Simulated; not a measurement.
Values are calculated unless marked as measured or tabulated.
All-electron atom: F II in [He] 2s2 2p4 (the NIST ground configuration). Code: a radial shooting solver on a logarithmic mesh with Libxc functionals. Model: scalar-relativistic Kohn-Sham, LDA (Slater exchange, Perdew-Wang correlation), spin-polarised, spherical densities, point nucleus; open shells are filled with parallel spins first.

Local quantities along the radius. ELF = 1/(1 + alpha^2) is the electron localisation function; alpha = (tau - tau_W)/tau_unif compares the Pauli kinetic energy density with that of the uniform gas (summed over spins); r v_xc is r times the local exchange-correlation potential of spin up (hartree bohr); 4 pi r^2 rho is in e/bohr. tau is taken from the large components.

| r (bohr) | ELF | alpha | r v_xc | 4 pi r^2 rho |
|---|---|---|---|---|
| 0.01162 | 1.000 | 0.004594 | -0.08339 | 0.6204 |
| 0.0131 | 1.000 | 0.004759 | -0.09318 | 0.7676 |
| 0.01489 | 1.000 | 0.004967 | -0.1048 | 0.9597 |
| 0.01679 | 1.000 | 0.005200 | -0.1168 | 1.179 |
| 0.01893 | 1.000 | 0.005477 | -0.1300 | 1.441 |
| 0.02151 | 1.000 | 0.005835 | -0.1455 | 1.776 |
| 0.02426 | 1.000 | 0.006241 | -0.1614 | 2.149 |
| 0.02757 | 1.000 | 0.006773 | -0.1799 | 2.614 |
| 0.03108 | 1.000 | 0.007389 | -0.1987 | 3.119 |
| 0.03505 | 1.000 | 0.008155 | -0.2188 | 3.692 |
| 0.03983 | 1.000 | 0.009191 | -0.2418 | 4.376 |
| 0.04491 | 1.000 | 0.01044 | -0.2646 | 5.079 |
| 0.05063 | 1.000 | 0.01206 | -0.2885 | 5.829 |
| 0.05755 | 1.000 | 0.01436 | -0.3150 | 6.656 |
| 0.06489 | 1.000 | 0.01730 | -0.3403 | 7.426 |
| 0.07316 | 1.000 | 0.02135 | -0.3658 | 8.154 |
| 0.08315 | 0.999 | 0.02753 | -0.3926 | 8.830 |
| 0.09375 | 0.999 | 0.03607 | -0.4167 | 9.318 |
| 0.1057 | 0.998 | 0.04889 | -0.4391 | 9.614 |
| 0.1201 | 0.995 | 0.07046 | -0.4604 | 9.671 |
| 0.1355 | 0.989 | 0.1035 | -0.4772 | 9.453 |
| 0.1527 | 0.976 | 0.1584 | -0.4902 | 8.973 |
| 0.1736 | 0.936 | 0.2609 | -0.4996 | 8.206 |
| 0.1957 | 0.843 | 0.4311 | -0.5044 | 7.318 |
| 0.2207 | 0.656 | 0.7235 | -0.5065 | 6.365 |
| 0.2508 | 0.399 | 1.228 | -0.5083 | 5.406 |
| 0.2828 | 0.226 | 1.852 | -0.5133 | 4.682 |
| 0.3214 | 0.148 | 2.395 | -0.5274 | 4.202 |
| 0.3624 | 0.147 | 2.411 | -0.5523 | 4.071 |
| 0.4086 | 0.210 | 1.942 | -0.5889 | 4.235 |
| 0.4643 | 0.364 | 1.321 | -0.6376 | 4.651 |
| 0.5236 | 0.555 | 0.8953 | -0.6872 | 5.140 |
| 0.5903 | 0.708 | 0.6417 | -0.7356 | 5.583 |
| 0.6709 | 0.802 | 0.4963 | -0.7806 | 5.862 |
| 0.7564 | 0.846 | 0.4271 | -0.8130 | 5.848 |
| 0.8529 | 0.864 | 0.3962 | -0.8330 | 5.535 |
| 0.9694 | 0.867 | 0.3922 | -0.8386 | 4.905 |
| 1.093 | 0.855 | 0.4123 | -0.8282 | 4.119 |
| 1.232 | 0.827 | 0.4580 | -0.8024 | 3.248 |
| 1.401 | 0.771 | 0.5443 | -0.7587 | 2.344 |
| 1.579 | 0.685 | 0.6781 | -0.7042 | 1.604 |
| 1.78 | 0.555 | 0.8949 | -0.6389 | 1.017 |
| 2.024 | 0.377 | 1.285 | -0.5606 | 0.5709 |
| 2.282 | 0.213 | 1.924 | -0.4824 | 0.3025 |
| 2.572 | 0.096 | 3.075 | -0.4033 | 0.1451 |
| 2.924 | 0.032 | 5.472 | -0.3215 | 0.05875 |
| 3.297 | 0.010 | 10.14 | -0.2505 | 0.02220 |
| 3.747 | 0.002 | 21.40 | -0.1835 | 0.006777 |
| 4.224 | 0.000 | 47.33 | -0.1305 | 0.001907 |
| 4.763 | 0.000 | 115.9 | -0.08781 | 0.0004530 |

On this mesh the ELF has minima near r = 0.36 bohr, which separate the shells, and maxima near 0.97 (0.87).

The run behind this took 0.08 s (wall time) on one thread (processor not recorded).
